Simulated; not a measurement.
Reactions of `C=C[Si](N)(N)Cl`.

Isolated molecules relaxed with PBE0-D4/def2-TZVP; ΔE leaves out vibrations. CCSD(T)/CBS adds triple-zeta CCSD(T) − MP2 to the extrapolated MP2 energy (def2 sets, frozen cores). This one scheme is used for every species, atoms too. Functionals use def2-TZVPP. B3LYP here is the variant with VWN-RPA as its local correlation; programs differ in this. Open shells (•) are unrestricted, without spin–orbit coupling. Spin–orbit coupling would lower the free atoms: a little for Cl. One conformer a species, not always the lowest.

| reaction | MP2/CBS(def2) (kJ/mol) | HF/CBS(def2) (kJ/mol) | ωB97M-V (kJ/mol) | B3LYP-D4 (kJ/mol) | CCSD(T)/CBS(def2) (kJ/mol) |
| --- | --- | --- | --- | --- | --- |
| `C=C[Si](N)(N)Cl` + H₂O → `C=C[Si](N)(O)Cl` + NH₃ | -35 | -48 | -40 | -40 | -37 |
| `C=C[Si](N)(N)Cl` + H₂O → `C=C[Si](N)(N)O` + HCl | 12 | -5 | 3 | 2 | 5 |
| `C=C[Si](N)(N)Cl` + CH₃OH → `C=C[Si](N)(Cl)OC` + NH₃ | -44 | -45 | -44 | -46 | -44 |
| `C=C[Si](N)(N)Cl` → Cl• + `C=C[Si](N)N`• | 545 | 387 | 514 | 480 | 508 |
| `C=C[Si](N)(N)Cl` + H–F → `C=C[Si](N)(N)F` + HCl | -36 | -66 | -47 | -49 | -44 |
| `C=C[Si](N)(N)Cl` + H–F → `N[Si](N)(F)Cl` + `C=C` | -142 | -181 | -152 | -151 | -147 |
| `C=C[Si](N)(N)Cl` + NH₃ → `N[Si](N)(N)Cl` + `C=C` | -52 | -70 | -56 | -55 | -53 |
| `C=C[Si](N)(N)Cl` + `O[SiH3]` → `C=C[Si](N)(Cl)O[SiH3]` + NH₃ | -62 | -72 | -62 | -66 | -63 |
| `C=C[Si](N)(N)Cl` + H₂ → `C=C[SiH](N)Cl` + NH₃ | 55 | 33 | 49 | 48 | 48 |

Largest T1 diagnostic: 0.023, for `C=C[Si](N)N`•.

Wall-clock times of runs on species here (2 to 15 atoms): B97M-V/def2-TZVPP single point (11 runs), 0.15 to 8 s each on 2 to 4 threads; PBE0-D4/def2-TZVP relaxation (18 runs), 0.15 s to 2.7 min each on 2 to 4 threads, plus one NVIDIA H100 GPU for 7 of the runs. They ran on various AMD EPYC, Arm Neoverse and Intel Xeon processors (where recorded). Some hosts and some GPUs were shared, and the program was a development build.
